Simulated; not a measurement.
Stepwise reaction of `C[Se][GaH2]` with hydrogen fluoride, as a gas-phase model of exchange steps in deposition or etching. ΔE in kJ/mol; ΔG adds harmonic PBE0-D4 terms to CCSD(T)/CBS, at 1 bar.

Isolated molecules relaxed with PBE0-D4/def2-TZVP; ΔE leaves out vibrations. CCSD(T)/CBS is the MP2 limit (def2-TZVPP, def2-QZVPP) plus CCSD(T) − MP2 in def2-TZVPP, frozen cores. This one scheme is used for every species. Functionals use def2-TZVPP. B3LYP here is the variant with VWN-RPA as its local correlation; programs differ in this. For Ga, Se outer-core shells are correlated without core-valence functions, which leaves a few kJ/mol of doubt a bond. Scalar relativity is left out up to krypton. One conformer a species, not always the lowest.

| step | reaction | PBE-D4 | B3LYP-D4 | ωB97M-V | CCSD(T)/CBS | ΔG(600 K) |
| --- | --- | --- | --- | --- | --- | --- |
| 2 | `C[Se][GaH][F]` + H–F → `C[Se][Ga]([F])[F]` + H₂ | -53.4 | -57.6 | -54.7 | -51.8 | -58.9 |

Task: Give the row of step 1, `C[Se][GaH2]` + H–F → `C[Se][GaH][F]` + H₂. (An estimate is asked.)

Result: The calculation gave: 
```tsv
step	reaction	PBE-D4	B3LYP-D4	ωB97M-V	CCSD(T)/CBS	ΔG(600 K)
1	`C[Se][GaH2]` + H–F → `C[Se][GaH][F]` + H₂	-74.9	-79.0	-76.0	-70.7	-66.8
```

Task: By hand: ΔE of the 2 steps together at CCSD(T)/CBS.

Result: (-70.7) + (-51.8) = -122.5 kJ/mol, or -61.2 kJ/mol a step.

In ΔE each step is higher than the one before. All are downhill at CCSD(T)/CBS. ΔG lies between -66.8 and -58.9 kJ/mol a step. PBE-D4 differs from CCSD(T)/CBS by -4.2 to -1.6 kJ/mol a step. Isolated molecules leave out the surface, adducts and barriers. Largest T1 diagnostic: 0.013.

Wall times of runs on species here (2 to 8 atoms): CCSD(T)/def2-QZVPP single point (2 runs), 0.15 to 0.75 s each on 2 threads; B3LYP-D4/def2-TZVPP single point (5 runs), 0.1 to 6.5 s each on 2 to 4 threads; MP2/def2-QZVPP single point (3 runs), 16 to 27 s each on 4 threads; PBE0-D4/def2-TZVP vibrational analysis (5 runs), 0.15 s to 3 min each on 2 to 4 threads. The processor was Arm Neoverse V1 (where recorded). Some hosts were shared, so the times are rough. The program was a development build.
